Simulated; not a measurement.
Program: an electronic-structure code. Geometries: PBE0-D4/def2-TZVP. ΔE: electronic, gas phase. CCSD(T)/CBS adds triple-zeta CCSD(T) − MP2 to the extrapolated MP2 energy (def2 sets, frozen cores). This one scheme is used for every species. Functionals use def2-TZVPP. HSE06 is defined as in plane-wave codes. Scalar relativity is left out up to krypton. One conformer a species, not always the lowest. Close contacts that the SMILES don't draw, and that count in the energies: Zn···N 2.48 Å in `NC[CH2][ZnH]`.

Consider the substitution at a C–C bond: `NC[CH2][ZnH]` + NH₃ → `N[CH2][ZnH]` + CH₃NH₂.

Problem. Is it downhill or uphill in electronic energy at CCSD(T)/CBS, and by how much? (An estimate is asked.)

Solution. Computed: Uphill: ΔE = +18.4 kcal/mol.

Problem. What do these levels give: B97M-V, PBE0-D4, HSE06-D4, BHLYP-D4, ωB97X-V, ωB97M-V, PBE-QIDH, RPA@PBE/def2-TZVPP, MP2/def2-TZVPP, CCSD(T)/def2-TZVPP, HF/CBS(def2), MP2/CBS(def2)? (Estimate.)

Solution. The program gave: B97M-V 18.4, PBE0-D4 17.6, HSE06-D4 17.5, BHLYP-D4 16.9, ωB97X-V 17.2, ωB97M-V 18.1, PBE-QIDH 18.5, RPA@PBE/def2-TZVPP 17.3, MP2/def2-TZVPP 19.5, CCSD(T)/def2-TZVPP 18.7, HF/CBS(def2) 14.5, MP2/CBS(def2) 19.2 kcal/mol.

Largest T1 diagnostic among the species: 0.014.

The D4 term adds +1.7 kcal/mol with B3LYP and +0.9 kcal/mol with PBE0; it sums over pairs of atoms, weighted by their polarisabilities, and B3LYP, whose exchange is more repulsive, gets the larger term. Leaving LDA and LC-ωPBE aside and taking each functional with its dispersion term where it has one, the values, not all of them listed here, spread over 3.0 kcal/mol, from BLYP-D4 to r2SCAN0-D4. LDA lies +3.3 kcal/mol from PBE without D4. From BLYP to BHLYP (50 % exact exchange), in def2-TZVPP and without D4, ΔE moves by +2.1 kcal/mol.

B3LYP here is the variant with VWN-RPA as its local correlation; programs differ in this.

Wall times of runs on species here (4 to 11 atoms): BLYP-D4/def2-TZVPP single point (4 runs), 0.46 to 2.7 s each; BHLYP-D4/def2-TZVPP single point (4 runs), 0.97 to 4.1 s each; r2SCAN0-D4/def2-TZVPP single point (4 runs), 0.86 to 6 s each; B97M-V/def2-TZVPP single point (4 runs), 1.2 to 11 s each; wB97M-V/def2-TZVPP single point (4 runs), 1.9 to 13 s each; PBE0-D4/def2-TZVP vibrational analysis (4 runs), 7.5 s to 2.6 min each. They ran on 2 to 4 threads of various AMD EPYC and Arm Neoverse processors (where recorded). Some hosts were shared, so the times are rough. The program was a development build.
